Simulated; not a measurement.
Species: Cf31+. Configuration: [Kr] 4d10 4f14 5s2 5p5. All-electron calculation, Dirac Kohn-Sham, BLYP, spin-unpolarised, spherical densities, finite nucleus; open shells fill j = l - 1/2 first; Fermi nuclear charge, rms radius 5.84 fm (estimated from 0.836 A^(1/3) + 0.57 fm). Program: a radial shooting solver on a logarithmic mesh with Libxc functionals.

Radial electron density D(r) = 4 pi r^2 rho(r):

r (bohr),D(r) (e/bohr)
0.0007593,23.07
0.000863,27.13
0.0009887,32.11
0.001124,37.48
0.001277,43.58
0.001463,50.90
0.001663,58.61
0.00189,67.11
0.002148,76.37
0.002461,86.92
0.002797,97.37
0.003179,108.1
0.003642,119.5
0.00414,129.8
0.004705,139.1
0.00539,147.6
0.006127,153.5
0.006963,157.1
0.007978,158.1
0.009067,156.4
0.01031,152.4
0.01181,146.8
0.01342,141.6
0.01525,138.0
0.01747,137.7
0.01986,142.0
0.02257,150.9
0.02586,164.1
0.02939,177.4
0.0334,187.9
0.03796,192.2
0.04349,188.0
0.04943,177.2
0.05618,164.3
0.06437,155.4
0.07316,156.7
0.08315,167.4
0.09526,182.0
0.1083,188.7
0.1231,181.1
0.141,158.6
0.1602,134.6
0.1821,120.4
0.2086,121.8
0.2371,131.6
0.2695,135.8
0.3088,124.3
0.3509,100.4
0.3989,73.33
0.457,50.37
0.5194,36.16
0.5903,26.15
0.6709,17.51
0.7686,9.555
0.8736,4.292
0.9929,1.482
1.138,0.3469
1.293,0.06341
1.469,0.008004
1.684,0.0005421

D(r) has 4 maxima, at r = 0.00779, 0.0383, 0.108, 0.265 bohr, and minima at 0.0165, 0.0675, 0.193 bohr, inside which lie 2.11, 10.79, 30.45 electrons.

Timing: the run behind this took 0.13 s (wall time) on one thread (processor not recorded).
